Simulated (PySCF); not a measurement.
In2(mu-Cl)2(Cl)4 (Cl6In2), SMILES [Cl][In]([Cl])[Cl].[Cl][In]([Cl])[Cl] (of the two monomers; the molecule is their bridged dimer), neutral, multiplicity 1. Atoms are numbered in the order given.

```xyz
8

In     1.8362     0.0000    -0.0003
In    -1.8362     0.0000    -0.0003
Cl     0.0000     1.7708    -0.0053
Cl     2.8943     0.0000    -2.0807
Cl     2.8812     0.0000     2.0868
Cl     0.0000    -1.7708    -0.0053
Cl    -2.8943     0.0000    -2.0807
Cl    -2.8812     0.0000     2.0868
```
Charge 0, spin multiplicity 1.

Coordinates come from a B3LYP-D3(BJ)/def2-SVP optimisation. The isomer is the one that the SMILES or the coordinates give; other isomers of the formula were not compared. The def2 effective core potentials stand for the cores of In; spin–orbit coupling is left out.

Method: B3LYP-D3(BJ)/def2-SVP (PySCF).

Frequencies are harmonic and unscaled.

```json
[
 {"mode": "1", "ν (cm⁻¹)": "10", "IR (km/mol)": "0.2", "moving atoms (share of kinetic energy)": "Cl 100 %"},
 {"mode": "2", "ν (cm⁻¹)": "44", "IR (km/mol)": "0.0", "moving atoms (share of kinetic energy)": "Cl 100 %"},
 {"mode": "3", "ν (cm⁻¹)": "63", "IR (km/mol)": "0.0", "moving atoms (share of kinetic energy)": "Cl 89 %, In 11 %"},
 {"mode": "4", "ν (cm⁻¹)": "63", "IR (km/mol)": "0.0", "moving atoms (share of kinetic energy)": "Cl 63 %, In 37 %"},
 {"mode": "5", "ν (cm⁻¹)": "79", "IR (km/mol)": "0.0", "moving atoms (share of kinetic energy)": "In 56 %, Cl 44 %"},
 {"mode": "6", "ν (cm⁻¹)": "83", "IR (km/mol)": "25.9", "moving atoms (share of kinetic energy)": "Cl 80 %, In 20 %"},
 {"mode": "7", "ν (cm⁻¹)": "84", "IR (km/mol)": "3.4", "moving atoms (share of kinetic energy)": "Cl 94 %"},
 {"mode": "8", "ν (cm⁻¹)": "84", "IR (km/mol)": "8.1", "moving atoms (share of kinetic energy)": "Cl 85 %, In 15 %"},
 {"mode": "9", "ν (cm⁻¹)": "115", "IR (km/mol)": "10.1", "moving atoms (share of kinetic energy)": "Cl 85 %, In 15 %"},
 {"mode": "10", "ν (cm⁻¹)": "119", "IR (km/mol)": "0.0", "moving atoms (share of kinetic energy)": "In 65 %, Cl 35 %"},
 {"mode": "11", "ν (cm⁻¹)": "210", "IR (km/mol)": "0.0", "moving atoms (share of kinetic energy)": "Cl 91 %, In 9 %"},
 {"mode": "12", "ν (cm⁻¹)": "250", "IR (km/mol)": "118.7", "moving atoms (share of kinetic energy)": "Cl 82 %, In 18 %"},
 {"mode": "13", "ν (cm⁻¹)": "269", "IR (km/mol)": "44.8", "moving atoms (share of kinetic energy)": "Cl 73 %, In 27 %"},
 {"mode": "14", "ν (cm⁻¹)": "276", "IR (km/mol)": "0.0", "moving atoms (share of kinetic energy)": "Cl 92 %, In 8 %"},
 {"mode": "15", "ν (cm⁻¹)": "348", "IR (km/mol)": "62.8", "moving atoms (share of kinetic energy)": "Cl 89 %, In 11 %"},
 {"mode": "16", "ν (cm⁻¹)": "357", "IR (km/mol)": "0.0", "moving atoms (share of kinetic energy)": "Cl 84 %, In 16 %"},
 {"mode": "17", "ν (cm⁻¹)": "400", "IR (km/mol)": "0.0", "moving atoms (share of kinetic energy)": "Cl 68 %, In 32 %"},
 {"mode": "18", "ν (cm⁻¹)": "402", "IR (km/mol)": "95.3", "moving atoms (share of kinetic energy)": "Cl 67 %, In 33 %"}
]
```
